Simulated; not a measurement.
Cost and result up the ladder for MoO(NMe2)3 (C₆H₁₈MoN₃O) (29 atoms). Total charge 0; doublet. Geometry: r2SCAN-D4/def2-SVP.

```xyz
29

Mo   -0.065   -0.809    0.249
O     0.009   -2.393    0.891
N    -1.674    0.181    0.767
C    -1.769    1.625    0.817
C    -2.934   -0.482    1.043
H    -2.479    2.015    0.060
H    -0.786    2.086    0.632
H    -2.126    1.971    1.810
H    -2.813   -1.575    1.011
H    -3.314   -0.214    2.050
H    -3.716   -0.199    0.309
N     0.235   -0.732   -1.685
C     0.749    0.418   -2.398
C    -0.144   -1.822   -2.563
H     1.641    0.152   -3.003
H     1.041    1.213   -1.694
H    -0.004    0.838   -3.095
H    -0.512   -2.681   -1.982
H    -0.942   -1.519   -3.273
H     0.720   -2.168   -3.166
N     1.395    0.262    0.991
C     2.761    0.109    0.525
C     1.339    0.770    2.349
H     3.291    1.082    0.531
H     2.779   -0.282   -0.504
H     3.342   -0.587    1.164
H     0.295    0.878    2.681
H     1.857    0.099    3.065
H     1.826    1.764    2.418
```

The program on 2 threads of AMD EPYC 7R13 on a shared host and a share (18 GiB) of an NVIDIA H100 80GB HBM3. Times are rough, and most runs start from the orbitals of an earlier one. PBE0-D4/def2-TZVP serves as the yardstick here, not as an exact answer. Differences are given only for rows in sets of like size (and for xTB, whose basis is part of the method), since another set adds its own error. Binding counts from free atoms at the same level (Mo septet, O triplet, N quartet, C triplet, H doublet; other spins of the atoms weren't run), without zero-point energy or a counterpoise term.

In the def2 sets Mo takes a core potential; there is no spin–orbit coupling. LC-ωPBE has ω = 0.4 bohr⁻¹. Correlated methods freeze 10 core orbitals; core or outer-core shells of Mo are correlated, in sets that lack core-valence functions. Single mean-field runs in def2-TZVP are fitted with def2-universal-jkfit. No other spin state of charge 0 was run.

Run but left out: HF/STO-3G (⟨S²⟩ 1.20, where a pure state has 0.75).

Correlated methods converge slowly with the basis.

```json
{"level": "HF/def2-TZVP", "functions": "458", "wall time": "4 s", "binding energy per atom (eV)": "2.69", "difference from PBE0-D4/def2-TZVP (eV)": "-1.30"}
{"level": "PBE-D4/def2-SVP", "functions": "261", "wall time": "5 s", "binding energy per atom (eV)": "4.16", "difference from PBE0-D4/def2-TZVP (eV)": "–"}
{"level": "PBE-D4/def2-TZVP (with forces)", "functions": "458", "wall time": "5.5 s", "binding energy per atom (eV)": "4.12", "difference from PBE0-D4/def2-TZVP (eV)": "0.12"}
{"level": "LDA (SPW92)/def2-TZVP", "functions": "458", "wall time": "5.5 s", "binding energy per atom (eV)": "4.63", "difference from PBE0-D4/def2-TZVP (eV)": "0.63"}
{"level": "PBE0-D4/def2-TZVP", "functions": "458", "wall time": "7 s", "binding energy per atom (eV)": "4.00", "difference from PBE0-D4/def2-TZVP (eV)": "0.00"}
{"level": "MP2/def2-TZVP", "functions": "458", "wall time": "7 s", "binding energy per atom (eV)": "3.92", "difference from PBE0-D4/def2-TZVP (eV)": "-0.08"}
{"level": "LC-ωPBE/def2-TZVP", "functions": "458", "wall time": "7.5 s", "binding energy per atom (eV)": "3.96", "difference from PBE0-D4/def2-TZVP (eV)": "-0.04"}
{"level": "r2SCAN-D4/def2-TZVP (with forces)", "functions": "458", "wall time": "8.5 s", "binding energy per atom (eV)": "3.99", "difference from PBE0-D4/def2-TZVP (eV)": "-0.01"}
{"level": "PBE0-D4/def2-SVP", "functions": "261", "wall time": "11 s", "binding energy per atom (eV)": "4.04", "difference from PBE0-D4/def2-TZVP (eV)": "–"}
```
